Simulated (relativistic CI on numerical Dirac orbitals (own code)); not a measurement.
# Energy levels of Ds10+

Method of calculation: Dirac-Coulomb-Breit CI, separate exchange-only KLI orbitals for each configuration, a model potential for QED, unscaled Slater integrals (own radial code, finite nucleus).

Configurations in the expansion (outside the closed core [Xe] 4f14 5d10): 5f14 6s2 6p6, 5f14 6s2 6p5 6d, 5f14 6s2 6p5 6f, 5f13 6s2 6p6 6d, 5f14 6s 6p6 6d, 5f14 6s2 6p5 7s, 5f13 6s2 6p6 5g, 5f13 6s2 6p6 7s, 5f14 6s2 6p5 6g, 5f14 6s2 6p5 7p, 5f13 6s2 6p6 7p, 5f14 6s 6p6 6f, 5f13 6s2 6p6 6f, 5f14 6s2 6p5 7d, 5f13 6s2 6p6 7d, 5f14 6s2 6p5 8s, 5f14 6s 6p6 6g, 5f14 6s2 6p5 5g, 5f14 6p6 6d2, 5f14 6p5 6d3, 5f14 6p5 6d2 6f, 5f13 6p6 6d3, 5f14 6p5 6d2 7s, 5f13 6p6 5g 6d2. Double excitations out of closed p, d and f shells are left out; levels of such configurations are missing from the list, as are those of other unlisted configurations, and high levels can miss mixing partners. Some configurations lack a partner that the ground configuration has and come out too high, among them 5f13 6s2 6p6 7s, 5f14 6s2 6p5 6g, 5f14 6s2 6p5 7p, 5f13 6s2 6p6 7p, 5f13 6s2 6p6 6f.

| No. | Configuration | Term | J | E (cm⁻¹) | % | Lifetime (s) | jj configuration (%) |
| --- | --- | --- | --- | --- | --- | --- | --- |
| 1 | 5f14 6s2 6p6 | 1S | 0 | 0 | 100 |  | closed (100) |
| 2 | 5f14 6s2 6p5 6d | 3P° | 0 | 357925 | 100 |  | 6p3/2^3 6d3/2 (100) |
| 3 | 5f14 6s2 6p5 6d | 3P° | 1 | 369382 | 76 | 9.76e-09 | 6p3/2^3 6d3/2 (90) |
| 4 | 5f14 6s2 6p5 6d | 3F° | 3 | 379597 | 57 | 3.00e-01 | 6p3/2^3 6d3/2 (99) |
| 5 | 5f14 6s2 6p5 6d | 3D° | 2 | 383191 | 56 | 3.09e-02 | 6p3/2^3 6d3/2 (97) |
| 6 | 5f14 6s2 6p5 6d | 3F° | 4 | 403485 | 99 | 6.39e-03 | 6p3/2^3 6d5/2 (99) |
| 7 | 5f14 6s2 6p5 6d | 1D° | 2 | 410640 | 52 | 1.27e-03 | 6p3/2^3 6d5/2 (96) |
| 8 | 5f14 6s2 6p5 6d | 3D° | 3 | 425414 | 67 | 1.17e-03 | 6p3/2^3 6d5/2 (99) |
| 9 | 5f14 6s2 6p5 6d | 1P° | 1 | 458847 | 52 | 8.99e-12 | 6p3/2^3 6d5/2 (82) |
| 10 | 5f13 6s2 6p6 6d | 3P° | 2 | 507791 | 71 | 1.31e-03 | 5f7/2^7 6d3/2 (91) |
| 11 | 5f13 6s2 6p6 6d | 3H° | 5 | 516212 | 52 | 1.98e-03 | 5f7/2^7 6d3/2 (99) |
| 12 | 5f13 6s2 6p6 6d | 3D° | 3 | 523027 | 43 | 8.40e-04 | 5f7/2^7 6d3/2 (99) |
| 13 | 5f13 6s2 6p6 6d | 3G° | 4 | 526338 | 43 | 1.17e-03 | 5f7/2^7 6d3/2 (99) |
| 14 | 5f14 6s2 6p5 7s | 3P° | 2 | 530704 | 93 | 3.03e-05 | 6p3/2^3 7s (93) |
| 15 | 5f14 6s2 6p5 7s | 1P° | 1 | 537669 | 61 | 1.55e-11 | 6p3/2^3 7s (93) |
| 16 | 5f13 6s2 6p6 6d | 3H° | 6 | 548868 | 100 | 1.01e-03 | 5f7/2^7 6d5/2 (100) |
| 17 | 5f13 6s2 6p6 6d | 3P° | 1 | 549556 | 67 | 7.89e-10 | 5f7/2^7 6d5/2 (58) |
| 18 | 5f13 6s2 6p6 6d | 1D° | 2 | 552339 | 43 | 3.62e-04 | 5f7/2^7 6d5/2 (94) |
| 19 | 5f13 6s2 6p6 6d | 3H° | 4 | 556506 | 72 | 5.78e-04 | 5f5/2^5 5f7/2^8 6d3/2 (70) |
| 20 | 5f13 6s2 6p6 6d | 3D° | 3 | 559936 | 48 | 5.54e-04 | 5f7/2^7 6d5/2 (97) |
| 21 | 5f13 6s2 6p6 6d | 1G° | 4 | 561555 | 46 | 8.32e-04 | 5f7/2^7 6d5/2 (71) |
| 22 | 5f13 6s2 6p6 6d | 3G° | 5 | 562120 | 83 | 7.67e-04 | 5f7/2^7 6d5/2 (99) |
| 23 | 5f13 6s2 6p6 6d | 3F° | 2 | 562907 | 47 | 3.44e-04 | 5f5/2^5 5f7/2^8 6d3/2 (98) |
| 24 | 5f13 6s2 6p6 6d | 3G° | 3 | 571435 | 61 | 5.58e-04 | 5f5/2^5 5f7/2^8 6d3/2 (98) |
| 25 | 5f13 6s2 6p6 6d | 3P° | 0 | 582138 | 100 | 4.60e-04 | 5f5/2^5 5f7/2^8 6d5/2 (100) |
| 26 | 5f13 6s2 6p6 6d | 1P° | 1 | 585223 | 62 | 5.42e-12 | 5f5/2^5 5f7/2^8 6d3/2 (54) |
| 27 | 5f13 6s2 6p6 6d | 3D° | 1 | 593149 | 45 | 1.89e-11 | 5f5/2^5 5f7/2^8 6d5/2 (83) |
| 28 | 5f13 6s2 6p6 6d | 3H° | 5 | 594779 | 48 | 4.18e-04 | 5f5/2^5 5f7/2^8 6d5/2 (99) |
| 29 | 5f13 6s2 6p6 6d | 3D° | 2 | 597689 | 50 | 2.72e-04 | 5f5/2^5 5f7/2^8 6d5/2 (99) |
| 30 | 5f13 6s2 6p6 6d | 3F° | 3 | 602772 | 47 | 3.11e-04 | 5f5/2^5 5f7/2^8 6d5/2 (99) |
| 31 | 5f13 6s2 6p6 6d | 3G° | 4 | 604938 | 54 | 3.92e-04 | 5f5/2^5 5f7/2^8 6d5/2 (99) |
| 32 | 5f14 6s2 6p5 7p | 3P | 1 | 640806 | 48 | 3.03e-11 | 6p3/2^3 7p1/2 (99) |
| 33 | 5f14 6s2 6p5 7p | 3D | 2 | 643124 | 50 | 3.22e-11 | 6p3/2^3 7p1/2 (100) |
| 34 | 5f13 6s2 6p6 7s | 3F° | 4 | 678929 | 100 | 2.73e-05 | 5f7/2^7 7s (100) |
| 35 | 5f13 6s2 6p6 7s | 1F° | 3 | 680310 | 54 | 2.06e-05 | 5f7/2^7 7s (100) |
| 36 | 5f13 6s2 6p6 7s | 3F° | 2 | 717984 | 42 | 1.31e-06 | 6p1/2 6p3/2^4 6d3/2 (57) |
| 37 | 5f13 6s2 6p6 7s | 3F° | 3 | 722448 | 54 | 1.15e-05 | 5f5/2^5 5f7/2^8 7s (99) |
| 38 | 5f13 6s2 6p6 7s | 3F° | 2 | 724452 | 58 | 1.17e-06 | 5f5/2^5 5f7/2^8 7s (58) |
| 39 | 5f14 6s2 6p5 7p | 3D | 3 | 737465 | 99 | 1.80e-11 | 6p3/2^3 7p3/2 (99) |
| 40 | 5f14 6s2 6p5 7p | 1P | 1 | 738347 | 57 | 1.85e-11 | 6p3/2^3 7p3/2 (99) |
| 41 | 5f14 6s2 6p5 7p | 3P | 2 | 745637 | 67 | 1.91e-11 | 6p3/2^3 7p3/2 (100) |
| 42 | 5f14 6s2 6p5 7p | 1S | 0 | 755026 | 63 | 2.18e-11 | 6p3/2^3 7p3/2 (99) |
| 43 | 5f14 6s2 6p5 6d | 1P° | 1 | 755820 | 44 | 2.11e-12 | 6p1/2 6p3/2^4 6d3/2 (94) |
| 44 | 5f14 6s2 6p5 6d | 3P° | 2 | 757575 | 44 | 1.72e-07 | 6p1/2 6p3/2^4 6d5/2 (99) |
| 45 | 5f14 6s2 6p5 6d | 3F° | 3 | 762148 | 41 | 1.71e-07 | 6p1/2 6p3/2^4 6d5/2 (98) |

Energies count from the lowest computed level; ° marks odd parity; lifetimes are radiative, by E1, M1, E2, M2, E3 decay to levels of this space only; some are left blank where a channel outside the calculation adds to the decay or the decay crosses a small, uncertain gap. Filled j subshells are mostly left out of the jj labels.

The mean weight of the leading LS term, summed over parents, in these 45 levels is 63 %, and that of the leading jj configuration (from the same eigenvectors) 92 %, so jj coupling describes them better and the LS labels are nominal.

At this charge transitions that keep the count of f electrons are usually good to a few per cent. Levels and lines within the n = 5 or 6 shells can be off by up to 10 % or somewhat more, and those that change n by about 2 %, since core polarisation is missing. Levels that differ in their count of f electrons can be misplaced by several ten thousand cm⁻¹, since the correlation energy of f electrons is missing or only estimated; rates across such gaps can be off by orders of magnitude.

LS names give the leading component of a level, which can be under half, so a name can repeat, a term be missing and a line seem to break the LS rules.

The run behind this took 3.9 s on one thread of Arm Neoverse V2. The host was shared, so the time is rough.
